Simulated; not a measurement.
The numbers below are computed, except where a source is named.
Q: All-electron atom: Ds in [Rn] 5f14 6d9 7s1 (a chosen configuration; the ground configuration is not known). Level of theory: scalar-relativistic Kohn-Sham, PBEsol, spin-unpolarised, spherical densities, finite nucleus; Fermi nuclear charge, rms radius 6.05 fm (estimated from 0.836 A^(1/3) + 0.57 fm); hard spherical wall at 10 bohr (a radial shooting solver on a logarithmic mesh with Libxc functionals). Some entries of the table are withheld. Estimate them.

orbital  occ.  eigenvalue (hartree)  <r^2> (bohr^2)  r(max) (bohr)
1s          2             -6720.040       0.0001501       0.005538
2s          2                   (1)        0.002186        0.03556
2p          6             -1032.092        0.002233        0.03265
3s          2             -361.2084         0.01419         0.1026
3p          6             -274.6657         0.01680         0.1106
3d         10             -219.9653         0.01431        0.09151
4s          2             -101.8318         0.06349         0.2275
4p          6             -73.80398         0.07958            (2)
4d         10             -52.98404         0.08583         0.2559
4f         14             -33.34951         0.07804         0.2159
5s          2             -25.70706             (3)         0.4545
5p          6             -16.42641          0.3294         0.5186
5d         10              -8.92091          0.4266         0.5715
6s          2              -4.34176           1.059         0.9107
5f         14              -2.04560          0.6611         0.6397
6p          6              -1.93791           1.696            (4)
7s          1              -0.29424           7.948          2.222
6d          9              -0.21074           4.475          1.494
7p          0                   (5)           21.49          3.582
7d          0               0.11573           39.97          6.316
6f          0                   (6)           43.50          6.711

A: 
(1) 2s eigenvalue (hartree): -1355.560
(2) 4p r(max) (bohr): 0.2532
(3) 5s <r^2> (bohr^2): 0.2468
(4) 6p r(max) (bohr): 1.109
(5) 7p eigenvalue (hartree): -0.02328
(6) 6f eigenvalue (hartree): 0.19090

Run time: the run behind this took 0.14 s (wall time) on one thread (processor not recorded).
